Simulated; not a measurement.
PBE against PBE0 for H6O3Si2 (SMILES O[SiH2]O[SiH2]O), multiplicity 1. Each level is taken at its own relaxed geometries (where no basis is named, def2-TZVP; DFT functionals carry a dispersion term only where D3 is named).

The structure compared is the lowest at PBE0 among those that both levels reach and that pass the checks made (modes over 15 cm⁻¹, clear bonding, no singlet with degenerate open orbitals and, where defined, T1 under 0.022 for singlets or 0.03 for open shells and <S²> within 0.1 of the pure value). Its geometry at PBE0:

```xyz
11

O     -0.7211     1.4287     1.3399
Si    -1.2722    -0.0709     0.9558
O     -0.2032    -0.8876     0.0341
Si     0.8858    -0.7223    -1.1735
O      1.9210     0.5206    -0.9056
H     -0.0243     1.4918     1.9949
H     -1.4975    -0.8837     2.1747
H     -2.5191     0.1638     0.1964
H      0.1385    -0.5129    -2.4404
H      1.7202    -1.9388    -1.2103
H      1.5717     1.4112    -0.9662
```
Charge 0, spin multiplicity 1.

```
quantity                                                                                                                                              PBE   PBE0  PBE − PBE0
--------------------------------------------------------------------------------------------------------------------------------------------------  -----  -----  ----------
O[SiH2]O[SiH2]O (C2) above O[SiH2]O[SiH2]O (C1) [another conformation or arrangement] (kcal/mol)                                                      0.3    0.2         0.0
O[SiH2]O[SiH2]O (C2) above O[SiH2]O[SiH2]O (C1) [sorted bond angles differing by up to 10°; O–Si–O–Si torsions 115/119° against 37/49°] (kcal/mol)    0.8    0.8         0.0
O[SiH2]O[SiH2]O (C2) above O[SiH2]O[SiH2]O (C1) [another conformation, O–Si–O–Si torsions 99/101° against 37/49°] (kcal/mol)                          0.2    0.2         0.0
mean O–H bond (Å)                                                                                                                                   0.970  0.959      +0.011
mean O–Si bond (Å)                                                                                                                                  1.656  1.637      +0.019
mean Si–H bond (Å)                                                                                                                                  1.490  1.481      +0.010
highest mode (cm⁻¹)                                                                                                                                  3759   3920        -161
harmonic zero-point energy (kcal/mol)                                                                                                               41.58  43.04       -1.46
```

Energy differences are electronic, without zero-point terms. The ab initio and DFT runs are restricted. Only some starts were tried; other isomers or loose complexes may lie lower. Modes are matched by rank, not by symmetry. 

PBE0 is itself an approximate functional, so these are differences between two approximations. Differences are taken before rounding.
Bonds are judged by distance (1.2 times the sum of covalent radii, 1.32 for bridging hydrogen, 1.5 where pieces are held stiffly; atoms across a flat four-ring of two O, N, S or halogen bridges, and doubly bridged s-block atoms, are not joined).
